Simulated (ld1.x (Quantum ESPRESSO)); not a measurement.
**Pseudopotential generation for protactinium (Pa): RRKJ, LDA (PZ), scalar-relativistic.**

Pa, norm-conserving RRKJ (Kleinman–Bylander form), made with ld1.x (Quantum ESPRESSO) 7.5 (LDA (PZ), scalar-relativistic). Core [Xe] 4f14 5d10, reference 5f2 6s2 6p6 6d1 7s0 7p0 (charge +2). Waves: 6p (bound): rc 3.25 bohr; 6d (bound): rc 3.75 bohr; 5f (bound): rc 1.55 bohr; 6s (bound): rc 1.38 bohr. Local part: the s channel. Core correction: none. rho0 = 0.001.

- Cutoffs needed: 80 Ry and 140 Ry (the cutoffs (Ry, on a coarse ladder) from which the occupation-weighted sum of valence levels, in a spherical-Bessel basis at the reference potential, stays within 10 and 1 mRy of its value at 400 Ry)
- Ghost test: no extra level below or beside the all-electron valence levels (p, d, f, s tested) (spherical-Bessel basis up to 400 Ry, 20 bohr box)
- Configuration tests: 4 of 9 tests not solved or not reliable; not counted: 5f2 6s2 6p6 6d1 7s2 7p0 (spin-polarised) (solver errors, printed error -1157 eV); 5f3 6s2 6p6 6d0 7s2 7p0 (pseudo-atom not self-consistent, printed error -1142 eV); 5f2 6s2 6p6 6d1 7s1 7p0 (solver errors, printed error -1122 eV); 1 more

The run behind this took 7.8 s (wall time) on one thread (processor not recorded).
